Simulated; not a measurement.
Reaction (silylene formation by 1,1-elimination): `CC[SiH2]F` → `CC` + `F[SiH]`

Gas-phase electronic energies from the program, PBE0-D4/def2-TZVP geometries. CBS: def2 TZ/QZ extrapolation, frozen cores. Functionals use def2-TZVPP. Each species was taken in one conformer, which may not be the lowest.

`CC[SiH2]F`:

```xyz
11

C     0.585   -1.183   -0.527
C    -0.183    0.129   -0.676
Si   -0.408    1.058    0.918
F    -1.220    0.141    1.957
H     0.070   -1.869    0.150
H     0.699   -1.691   -1.487
H     1.587   -1.015   -0.122
H     0.333    0.802   -1.372
H    -1.172   -0.050   -1.111
H     0.901    1.373    1.548
H    -1.191    2.305    0.721
```

`CC`:

Cartesian coordinates in Å:
```
C -0.630 0.281 -0.318
C 0.630 -0.281 0.318
H -0.676 0.050 -1.385
H -1.529 -0.131 0.146
H -0.677 1.368 -0.215
H 0.676 -0.050 1.385
H 1.529 0.131 -0.147
H 0.677 -1.368 0.216
```

`F[SiH]`:

```xyz
3

F     0.550   -0.405    1.036
Si    0.144    0.681   -0.084
H    -0.694   -0.276   -0.952
```

Is it downhill or uphill in electronic energy at CCSD(T)/CBS, and by how much? (Estimate.)

The program gave: Uphill: ΔE = +204.4 kJ/mol.

What do these levels give: B97M-V, ωB97M-V, MP2/def2-TZVPP, CCSD/def2-TZVPP, SCS-MP2/def2-QZVPP, HF/CBS(def2)? (Best estimate.)

The calculation gave: B97M-V 196.0, ωB97M-V 193.9, MP2/def2-TZVPP 213.5, CCSD/def2-TZVPP 193.5, SCS-MP2/def2-QZVPP 205.8, HF/CBS(def2) 188.4 kJ/mol.

Largest T1 diagnostic among the species: 0.015.

At CCSD(T), def2-SVP lies −20.7 kJ/mol from the extrapolated value and def2-TZVPP −8.6 kJ/mol. Leaving LDA and LC-ωPBE aside and taking each functional with its dispersion term where it has one, the values, not all of them listed here, spread over 44.7 kJ/mol, from BLYP-D4 to r2SCAN0-D4. LDA lies +35.3 kJ/mol from PBE without D4. The D4 term adds +13.2 kJ/mol with B3LYP and +7.1 kJ/mol with PBE0; it sums over pairs of atoms, weighted by their polarisabilities, and B3LYP, whose exchange is more repulsive, gets the larger term.

B3LYP here is the variant with VWN-RPA as its local correlation; programs differ in this.

Wall times of runs on species here (3 to 11 atoms): CCSD(T)/def2-SVP single point (3 runs), 0.2 to 4.2 s each on 2 threads; r2SCAN0-D4/def2-TZVPP single point (3 runs), 0.95 to 4.6 s each on 2 threads; wB97M-V/def2-TZVPP single point (3 runs), 1.6 to 12 s each on 2 threads; CCSD(T)/def2-QZVPP single point (3 runs), 4.4 s to 4.8 min each on 2 threads, plus one NVIDIA H100 GPU for one of the runs. The processor was AMD EPYC 7R13 (where recorded). Some hosts and some GPUs were shared with other jobs. The program was a development build.
